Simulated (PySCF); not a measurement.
Two species compared at the same levels of theory.

First species: C7H13N2P.
SMILES with atom numbers: `[CH3:1][CH2:2][n:3]1[cH:4][p:5][c:6]([N:7]([CH3:8])[CH3:9])[cH:10]1` (hydrogens: H11, H12, H13 on C1; H14, H15 on C2; H16 on C4; H17, H18, H19 on C8; H20, H21, H22 on C9; H23 on C10)

Second species: C6H5NOS.
Cartesian coordinates in Å at the GFN2-xTB level; atoms count from 1:
```
atom  x, y, z in Å
C1     3.1343    0.6920    0.2909
C2     1.9726    0.4940    0.5090
C3     0.5752    0.2767    0.7064
C4    -0.0268   -1.0151    0.1483
C5    -1.3600   -0.4179   -0.3152
C6    -2.3872   -0.4830    0.6684
N7    -3.1902   -0.5360    1.4818
S8    -0.5621    1.3188   -0.3975
O9    -1.2859    2.2783    0.4099
H10    4.1564    0.8620    0.1292
H11    0.2726    0.4721    1.7365
H12    0.5529   -1.3763   -0.7014
H13   -0.1225   -1.8205    0.8779
H14   -1.7300   -0.7456   -1.2863
```

Levels: PBE0/pcSseg-1 for dipole moment, HOMO energy, LUMO energy and HOMO–LUMO gap; GFN2-xTB for rotational constant A and rotational constant C. Geometries: GFN2-xTB. Each species is one conformer at its optimised geometry, gas phase, non-relativistic unless stated. Electronic properties by PySCF.

The conformers computed, where there is a choice (atom-mapped SMILES and torsion angles):
- `[CH3:1][CH2:2][n:3]1[cH:4][p:5][c:6]([N:7]([CH3:8])[CH3:9])[cH:10]1`: C1–C2–N3–C4 89°, P5–C6–N7–C8 162°

(1) Which has the higher HOMO–LUMO gap?

(2) Which of the two has the higher dipole moment, and by how much?

(3) Which has the higher rotational constant A?

(4) Which has the higher HOMO energy?

(5) Which has the higher LUMO energy?

(6) Which of the two has the higher rotational constant C, and by how much?

Results:

(1) The second: 6.28 eV against 5.31 eV, a difference of 0.97 eV.

(2) The second: 5.67 D against 3.34 D, a difference of 2.33 D.

(3) The second: 2.695 GHz against 2.118 GHz, a difference of 0.577 GHz.

(4) The first: -5.22 eV against -7.43 eV, a difference of 2.21 eV.

(5) The first: 0.09 eV against -1.15 eV, a difference of 1.24 eV.

(6) The second: 0.855 GHz against 0.582 GHz, a difference of 0.273 GHz.

On the first: The dipole equals about 11.2 × 10⁻³⁰ C·m (1 D = 3.33564 × 10⁻³⁰ C·m). A dipole of 3.34 D is allowed in C1, and pure rotational transitions are dipole-allowed.

On the second: A dipole of 5.67 D is allowed in C1, and pure rotational transitions are dipole-allowed. The dipole equals about 18.9 × 10⁻³⁰ C·m (1 D = 3.33564 × 10⁻³⁰ C·m).

Of two timed runs behind this (PBE0/pcSseg-1 NMR shielding; inputs of 14 to 23 atoms), the shorter took 23 s of wall time and the longer 61 s, on one thread of Arm Neoverse V1 (where recorded). Some hosts were shared with other jobs, which can slow a run.
